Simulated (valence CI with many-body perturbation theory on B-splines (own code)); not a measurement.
## E1 line list for Rf21+

Calculated by valence CI with perturbative core correlation (CI+MBPT): five valence electrons over a frozen Dirac-Fock core [Xe] 4f14 5d10, a basis of 7 s, 7 p, 7 d, 7 f, 4 g, 2 h functions for each j, with the one-electron correlation potential Σ1 (screened to all orders), the two-electron term Σ2, the three-electron term Σ3, Breit, model QED; selected single and double excitations, second order for the rest, scaled by the run's own slope (own B-spline code, finite nucleus).

No measured levels were compared; by estimate terms of the open shell hold to a few per cent of their energy, and close levels can change places. Among the levels kept, up to 1100 cm⁻¹ of a level comes from second order outside the variational space, and about a tenth of that is noise between levels of different J, which matters for small intervals. The start configuration was taken from a lighter ion of the sequence.

Lines 201 to 250 of 543 in falling wavelength, among levels below 34.343 eV, chosen from the strongest by gf and those to the six lowest levels. Wavelengths and rates use the calculated energies, so an error of 2000 cm⁻¹ moves a line at 635.6 Å by 1.3 % and its rate by three times that or more. Electric multipoles are in the length gauge, E1 and E2 with the static RPA response of the core. Weak lines are less certain than strong ones. Lines between different terms over intervals too small for the method are left out, as are lines whose strength nearly cancels. Where a level lies close to another of its J and parity, the split of strength between their lines is uncertain. The highest levels of a list are the least certain.

Levels are named by their leading jj configuration (3d3/2^4 stands for four electrons in 3d with j = 3/2), which in mixed levels can hold well under half, so a name can repeat and another be missing. Letters in brackets count levels of one name in rising energy.

```
λ vac (Å)                            Upper                            Lower   A (s⁻¹)  S (a.u.)
    635.6  (5f5/2^2 5f7/2^2 6s) J=13/2 [h]  (5f5/2 5f7/2^2 6s^2) J=13/2 [b]  2.88e+05  5.10e-04
    634.7     (5f5/2^3 5f7/2 6s) J=3/2 [b]             (5f5/2^3 6s^2) J=5/2  1.44e+06  7.25e-04
    634.5   (5f5/2^2 5f7/2^2 6s) J=5/2 [l]   (5f5/2 5f7/2^2 6s^2) J=3/2 [b]  5.51e+05  4.17e-04
    633.0    (5f5/2 5f7/2^3 6s) J=11/2 [c]             (5f7/2^3 6s^2) J=9/2  4.33e+05  6.50e-04
    632.6   (5f5/2^2 5f7/2^2 6s) J=9/2 [h]   (5f5/2 5f7/2^2 6s^2) J=7/2 [a]  1.99e+06  2.48e-03
    632.1  (5f5/2^2 5f7/2^2 6s) J=11/2 [j]  (5f5/2 5f7/2^2 6s^2) J=11/2 [b]  7.36e+05  1.10e-03
    630.7     (5f5/2^3 5f7/2 6s) J=7/2 [e]   (5f5/2^2 5f7/2 6s^2) J=7/2 [a]  1.18e+06  1.17e-03
    629.7     (5f5/2^3 5f7/2 6s) J=5/2 [c]             (5f5/2^3 6s^2) J=5/2  1.82e+06  1.34e-03
    629.0   (5f5/2^2 5f7/2^2 6s) J=9/2 [c]  (5f5/2^2 5f7/2 6s^2) J=11/2 [b]  4.32e+05  5.30e-04
    628.7  (5f5/2^2 5f7/2^2 6s) J=17/2 [d]      (5f5/2 5f7/2^2 6s^2) J=15/2  2.07e+05  4.56e-04
    627.2     (5f5/2 5f7/2^3 6s) J=9/2 [a]   (5f5/2 5f7/2^2 6s^2) J=9/2 [b]  7.66e+05  9.32e-04
    626.6        (5f5/2 5f7/2^3 6s) J=17/2      (5f5/2 5f7/2^2 6s^2) J=17/2  8.65e+05  1.89e-03
    626.4     (5f5/2 5f7/2^3 6s) J=3/2 [a]       (5f5/2 5f7/2^2 6s^2) J=1/2  1.06e+06  5.15e-04
    626.4         (5f5/2 5f7/2^3 6s) J=1/2       (5f5/2 5f7/2^2 6s^2) J=1/2  2.44e+06  5.91e-04
    625.8  (5f5/2^2 5f7/2^2 6s) J=11/2 [g]   (5f5/2 5f7/2^2 6s^2) J=9/2 [a]  5.83e+05  8.46e-04
    625.5    (5f5/2 5f7/2^3 6s) J=11/2 [a]  (5f5/2 5f7/2^2 6s^2) J=11/2 [b]  9.22e+05  1.34e-03
    624.8     (5f5/2^3 5f7/2 6s) J=7/2 [d]   (5f5/2^2 5f7/2 6s^2) J=5/2 [a]  8.59e+05  8.28e-04
    624.0   (5f5/2^2 5f7/2^2 6s) J=9/2 [h]   (5f5/2 5f7/2^2 6s^2) J=9/2 [a]  9.44e+05  1.13e-03
    623.3  (5f5/2^2 5f7/2^2 6s) J=11/2 [h]  (5f5/2 5f7/2^2 6s^2) J=11/2 [a]  3.76e+05  5.39e-04
    623.3   (5f5/2^2 5f7/2^2 6s) J=3/2 [f]   (5f5/2 5f7/2^2 6s^2) J=3/2 [b]  1.22e+06  5.85e-04
    622.7   (5f5/2^2 5f7/2^2 6s) J=5/2 [a]   (5f5/2^2 5f7/2 6s^2) J=5/2 [a]  1.55e+06  1.11e-03
    622.6     (5f5/2 5f7/2^3 6s) J=7/2 [a]   (5f5/2 5f7/2^2 6s^2) J=5/2 [a]  9.79e+05  9.33e-04
    620.9     (5f5/2^3 6s 6p1/2) J=9/2 [a]   (5f5/2 5f7/2^2 6s^2) J=7/2 [b]  8.77e+05  1.04e-03
    620.5  (5f5/2^2 5f7/2^2 6s) J=13/2 [h]  (5f5/2 5f7/2^2 6s^2) J=11/2 [b]  2.43e+06  4.01e-03
    620.4   (5f5/2^2 5f7/2^2 6s) J=5/2 [j]   (5f5/2 5f7/2^2 6s^2) J=5/2 [a]  1.40e+06  9.92e-04
    620.0   (5f5/2^2 5f7/2^2 6s) J=9/2 [d]  (5f5/2^2 5f7/2 6s^2) J=11/2 [b]  1.09e+06  1.28e-03
    619.1   (5f5/2^2 5f7/2^2 6s) J=7/2 [g]   (5f5/2 5f7/2^2 6s^2) J=7/2 [a]  1.24e+06  1.16e-03
    616.9   (5f5/2^2 5f7/2^2 6s) J=5/2 [k]   (5f5/2 5f7/2^2 6s^2) J=5/2 [a]  1.09e+06  7.55e-04
    616.5    (5f5/2 5f7/2^3 6s) J=11/2 [a]   (5f5/2 5f7/2^2 6s^2) J=9/2 [b]  3.52e+05  4.88e-04
    615.9     (5f5/2^3 6s 6p1/2) J=9/2 [b]   (5f5/2 5f7/2^2 6s^2) J=7/2 [b]  1.50e+06  1.73e-03
    614.1   (5f5/2^2 5f7/2^2 6s) J=7/2 [j]   (5f5/2 5f7/2^2 6s^2) J=7/2 [b]  4.92e+05  4.50e-04
    613.0     (5f5/2 5f7/2^3 6s) J=5/2 [b]   (5f5/2 5f7/2^2 6s^2) J=3/2 [b]  2.19e+06  1.50e-03
    612.7   (5f5/2^2 5f7/2^2 6s) J=7/2 [b]   (5f5/2^2 5f7/2 6s^2) J=7/2 [b]  4.38e+05  3.97e-04
    610.7   (5f5/2^2 5f7/2^2 6s) J=5/2 [d]   (5f5/2^2 5f7/2 6s^2) J=7/2 [b]  1.93e+06  1.30e-03
    608.8   (5f5/2^2 5f7/2^2 6s) J=9/2 [i]   (5f5/2 5f7/2^2 6s^2) J=7/2 [a]  3.82e+05  4.26e-04
    608.0    (5f5/2 5f7/2^3 6s) J=15/2 [c]  (5f5/2 5f7/2^2 6s^2) J=13/2 [b]  1.32e+06  2.34e-03
    607.7   (5f5/2^2 5f7/2^2 6s) J=7/2 [a]   (5f5/2^2 5f7/2 6s^2) J=5/2 [a]  5.02e+05  4.45e-04
    606.6  (5f5/2^2 5f7/2^2 6s) J=17/2 [b]      (5f5/2^2 5f7/2 6s^2) J=15/2  1.12e+06  2.21e-03
    606.3  (5f5/2^2 5f7/2^2 6s) J=11/2 [h]   (5f5/2 5f7/2^2 6s^2) J=9/2 [a]  8.15e+05  1.08e-03
    605.8  (5f5/2^2 5f7/2^2 6s) J=13/2 [i]  (5f5/2 5f7/2^2 6s^2) J=11/2 [b]  8.65e+05  1.33e-03
    605.7   (5f5/2^2 5f7/2^2 6s) J=9/2 [j]  (5f5/2 5f7/2^2 6s^2) J=11/2 [a]  5.34e+05  5.86e-04
    605.0  (5f5/2^2 5f7/2^2 6s) J=13/2 [b]      (5f5/2^2 5f7/2 6s^2) J=13/2  1.75e+05  2.67e-04
    604.8  (5f5/2^2 5f7/2^2 6s) J=11/2 [b]   (5f5/2^2 5f7/2 6s^2) J=9/2 [a]  2.88e+05  3.78e-04
    604.3     (5f5/2^3 5f7/2 6s) J=9/2 [e]   (5f5/2^2 5f7/2 6s^2) J=9/2 [a]  1.34e+06  1.46e-03
    604.3   (5f5/2^2 5f7/2^2 6s) J=7/2 [d]   (5f5/2^2 5f7/2 6s^2) J=5/2 [b]  8.79e+05  7.65e-04
    604.0  (5f5/2^2 5f7/2^2 6s) J=15/2 [e]      (5f5/2 5f7/2^2 6s^2) J=15/2  1.67e+06  2.91e-03
    603.4   (5f5/2^2 5f7/2^2 6s) J=5/2 [b]   (5f5/2^2 5f7/2 6s^2) J=3/2 [a]  9.80e+05  6.38e-04
    602.3     (5f5/2^3 5f7/2 6s) J=9/2 [a]             (5f5/2^3 6s^2) J=9/2  3.09e+05  3.33e-04
    601.8  (5f5/2^2 5f7/2^2 6s) J=17/2 [e]      (5f5/2 5f7/2^2 6s^2) J=15/2  3.51e+06  6.80e-03
    601.4     (5f5/2 5f7/2^3 6s) J=7/2 [d]   (5f5/2 5f7/2^2 6s^2) J=5/2 [b]  8.60e+05  7.38e-04
```

The run behind this took 29 min on one thread of Intel Xeon at 2.3 GHz. The host was shared with other jobs.
